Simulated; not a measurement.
Species: C4H4N, net charge 0, doublet state. It need not be the lowest isomer of its formula. 
Coordinates optimised at B3LYP-D3(BJ)/def2-TZVP:
```
C
C 1 1.3021
H 2 1.0845 1 122.09
H 2 1.0917 3 116.69 1 -180.00
C 1 1.4798 2 139.30 3 180.00
H 5 1.0939 1 110.46 2 -121.15
H 5 1.0939 6 106.61 1 120.05
C 5 1.4660 6 108.73 7 117.06
N 8 1.1497 6 151.63 5 -175.33
```
Charge 0, spin multiplicity 2.

Basis-set convergence of Hartree-Fock and MP2 correlation energies (hartree) with the program. Valence correlation only, unless marked. UHF or UKS for open shells. Spin-orbit coupling is left out. No relativistic terms.

The UHF reference is spin-contaminated (<S^2> 0.17 over the pure value in the largest basis). 

```csv
basis,functions,E(HF),"E(corr, MP2)"
cc-pVDZ,90,-208.17882,-0.63540
cc-pVTZ,206,[?],[?]
```

**Question.** What belongs in the gaps?

**Answer.** 
- cc-pVTZ, E(HF): -208.23252
- cc-pVTZ, E(corr, MP2): -0.77810
